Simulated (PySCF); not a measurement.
An EPR job on `C(N)[C](CC)CN` [radical].

Method: UKS B3LYP, pcH-1 on C H N, non-relativistic, mean-field spin-orbit, GIAO (PySCF 2.14.0). Geometry: GFN2-xTB. The input is one job of a driver script: a line of settings, then coordinates in Å.

Command:
```bash
OMP_NUM_THREADS=1 python probes_run.py task.json out
```

Input:
```
{"job": {"kind": "epr", "basis": "pcH-1"}, "charge": 0, "multiplicity": 2}
C     -0.681155     1.555669     1.638233
C     -0.182837     1.443205     0.187199
C      0.197053     0.056659    -0.185393
C     -0.669658    -0.728909    -1.101996
N     -2.068312    -0.691991    -0.654624
C      1.378886    -0.591171     0.445300
N      2.079325    -1.453710    -0.506904
H     -0.918065     2.590534     1.873595
H      0.077493     1.205332     2.334202
H     -1.576825     0.955299     1.766550
H     -0.975957     1.783168    -0.478867
H      0.679931     2.112348     0.077652
H     -0.665723    -0.277558    -2.105629
H     -0.263280    -1.747146    -1.190560
H     -2.148718    -1.155355     0.244772
H     -2.655441    -1.192560    -1.313796
H      2.027600     0.187588     0.883489
H      1.066508    -1.251797     1.271919
H      2.409817    -0.904433    -1.293255
H      2.884208    -1.884492    -0.064615
```

Output:
```
UKS, coarse grid
  cycle   1  E = -307.74097593  |g| = 4.22e-01
  cycle   2  E = -307.69331124  |g| = 5.45e-01
  cycle   3  E = -307.82817648  |g| = 3.90e-02
  cycle   4  E = -307.82864467  |g| = 2.29e-02
  cycle   5  E = -307.82886994  |g| = 6.72e-03
  cycle   6  E = -307.82889378  |g| = 1.60e-03
  cycle   7  E = -307.82889562  |g| = 9.56e-04
UKS, final grid
  cycle   1  E = -307.82891001  |g| = 1.18e-03
  cycle   2  E = -307.82890954  |g| = 1.57e-03
  cycle   3  E = -307.82891065  |g| = 1.03e-04
  cycle   4  E = -307.82891066  |g| = 3.97e-05
  cycle   5  E = -307.82891066  |g| = 1.84e-05
E = -307.82891066 Eh   <S^2> = 0.7540 (exact 0.7500)
g shifts (ppm)      1          2          3
  rmc          -151       -151       -151
  gc              0         34         44
  oz_so         -75        456        512
  total        -227        339        405
hyperfine (MHz)  atom isotope    a_iso     a_fc   dipolar eigenvalues
    0   13C      71.01      71.01     -4.63     -4.45      9.08
    1   13C     -30.87     -30.87     -1.99      0.13      1.86
    2   13C      91.67      91.67    -78.58    -78.50    157.07
    3   13C     -30.23     -30.23     -1.16     -0.84      2.00
    4   14N      32.80      32.80     -1.52     -1.32      2.83
    5   13C     -34.74     -34.74     -1.30     -1.24      2.54
    6   14N      23.69      23.69     -1.11     -0.83      1.93
    7    1H       9.39       9.39     -3.03     -1.75      4.78
    8    1H      -2.89      -2.89     -4.41     -2.14      6.54
    9    1H      -3.62      -3.62     -4.80     -1.96      6.76
   10    1H       6.81       6.81     -4.82     -3.85      8.67
   11    1H      70.93      70.93     -4.59     -4.30      8.90
   12    1H     100.56     100.56     -5.62     -3.44      9.06
   13    1H       7.79       7.79     -5.34     -3.95      9.29
   14    1H      -1.97      -1.97     -5.31     -2.14      7.45
   15    1H      12.23      12.23     -2.95     -1.72      4.68
   16    1H      23.17      23.17     -5.23     -3.88      9.11
   17    1H     123.08     123.08     -5.39     -2.93      8.32
   18    1H      -1.55      -1.55     -5.01     -2.52      7.53
   19    1H       6.44       6.44     -2.50     -1.63      4.13
```

rmc, gc and oz_so are the mass-correction, gauge-correction and orbital-Zeeman/spin–orbit parts of the g shift along its three principal axes; a_iso is the isotropic hyperfine coupling and a_fc its Fermi-contact part. Atoms in this output count from 0.

Task: How far is ⟨S²⟩ from the pure-spin value?

Result: S = 0.5 gives S(S+1) = 0.75; the run has 0.7540, 0.0040 more.

Task: Get g_iso from the total shifts.

Result: Their mean is 172 ppm; added to g_e = 2.002319 it gives 2.00249.

Summary of the converged run: ⟨S²⟩ 0.754; g_iso 2.0025.

One conformer (not necessarily the lowest) at the GFN2-xTB geometry, without solvent, vibrations or thermal averaging.

The run took 82 s of wall time (grids of density and orbitals included) on Arm Neoverse V1, one thread, no GPU, shared host with 32 logical CPUs at a one-minute load of 16, and the process peaked at 1.1 GiB of memory.
Labels such as C1 count atoms from 1, the log's own numbers from 0.
